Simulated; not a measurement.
Consider the ligand exchange at a B–C bond: `B/C=C(\F)Cl` + `OCF` → `BOCF` + `C=C(F)Cl`.

Program: an electronic-structure code. Geometries: PBE0-D4/def2-TZVP. ΔE: electronic, gas phase. CBS: MP2 limit from def2 TZ/QZ plus the TZ coupled-cluster correction, frozen cores. DFT in def2-TZVPP. HSE06 is defined as in plane-wave codes. Each species was taken in one conformer, which may not be the lowest.

| level | ΔE (kJ/mol) | difference from CCSD(T)/CBS |
| --- | --- | --- |
| B97M-V | -89.3 | 8.4 |
| PBE0-D4 | -88.6 | 9.1 |
| ωB97X-V | -96.8 | 0.9 |
| PBE | -86.2 | 11.5 |
| r2SCAN | -89.0 | 8.7 |
| PBE0 | -89.3 | 8.4 |
| r2SCANh | -90.1 | 7.6 |
| HSE06 | -89.0 | 8.7 |
| CAM-B3LYP | -101.9 | -4.2 |
| LC-ωPBE | -97.8 | -0.1 |
| MP2/def2-SVP | -104.5 | -6.8 |
| CCSD/def2-SVP | -109.8 | -12.1 |
| HF/def2-TZVPP | -104.3 | -6.6 |
| CCSD/def2-TZVPP | -100.3 | -2.6 |
| CCSD(T)/def2-TZVPP | -98.6 | -0.9 |
| MP2/def2-QZVPP | -94.6 | 3.1 |
| CCSD(T)/CBS | -97.7 | 0 |

Largest T1 diagnostic among the species: 0.013.

From BLYP to BHLYP (50 % exact exchange), in def2-TZVPP and without D4, ΔE moves by −6.0 kJ/mol. In def2-TZVPP, CCSD(T) changes the Hartree–Fock value by +5.7 kJ/mol (the triples alone add +1.8 kJ/mol) and MP2 changes it by +9.5 kJ/mol.

CCSD(T)/CBS has its own doubt, a few kJ/mol and more with outer-core shells, so smaller differences from it don't rank the levels.

Wall-clock times of runs on species here (6 to 8 atoms): LC-wPBE/def2-TZVPP single point (2 runs), 1.9 to 2.6 s each; PBE0-D4/def2-TZVP vibrational analysis (4 runs), 24 s to 2.2 min each. They ran on 2 threads of Arm Neoverse V1 or Arm Neoverse V2 (where recorded). Some hosts were shared, so the times are rough. The program was a development build.
